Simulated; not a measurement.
Ru III, 42 electrons, occupied as [Ar] 3d10 4s1 4p6 4d6 5p1 (not the ground configuration).

Method: Dirac Kohn-Sham, BLYP, spin-unpolarised, spherical densities, point nucleus; open shells fill j = l - 1/2 first; computed with a radial shooting solver on a logarithmic mesh with Libxc functionals.

Energy parts (eV):
total: -123214.495
kinetic: 128224.493
electron-nucleus: -296892.909
Hartree: 49077.303
exchange-correlation: -3623.383

Orbitals (lengths in bohr, moments of r in powers of bohr):
orbital  occ.  eigenvalue (eV)      <r>  small-component weight
1s1/2       2        -21961.14  0.03343                2.58e-02
2s1/2       2        -3182.621   0.1453                5.35e-03
2p1/2       2        -2943.444   0.1236                5.36e-03
2p3/2       4        -2812.426   0.1284                5.16e-03
3s1/2       2        -584.8463   0.4025                1.46e-03
3p1/2       2        -492.0611   0.3956                1.40e-03
3p3/2       4        -469.8196   0.4062                1.35e-03
3d3/2       4        -305.4803   0.3819                1.24e-03
3d5/2       6        -301.1448   0.3853                1.22e-03
4s1/2       1        -103.8538    1.005                3.59e-04
4p1/2       2         -75.7441    1.082                3.10e-04
4p3/2       4         -72.1664    1.111                2.97e-04
4d3/2       4         -29.8581    1.430                1.85e-04
4d5/2       2         -29.4321    1.444                1.82e-04
5s1/2       0         -21.6481    2.625                6.30e-05
5p1/2       1         -15.7751    3.083                4.63e-05
5p3/2       0         -15.3643    3.153                4.46e-05
5d3/2       0          -8.1845    4.636                2.42e-05
5d5/2       0          -8.1425    4.659                2.41e-05

The highest occupied level is 5p1/2 at -15.775 eV. The configuration is held as typed, so some empty levels lie below it. The density falls to 0.001 e/bohr^3 at r = 4.10 bohr.

Timing: the run behind this took 0.15 s of wall time on one thread (processor not recorded).
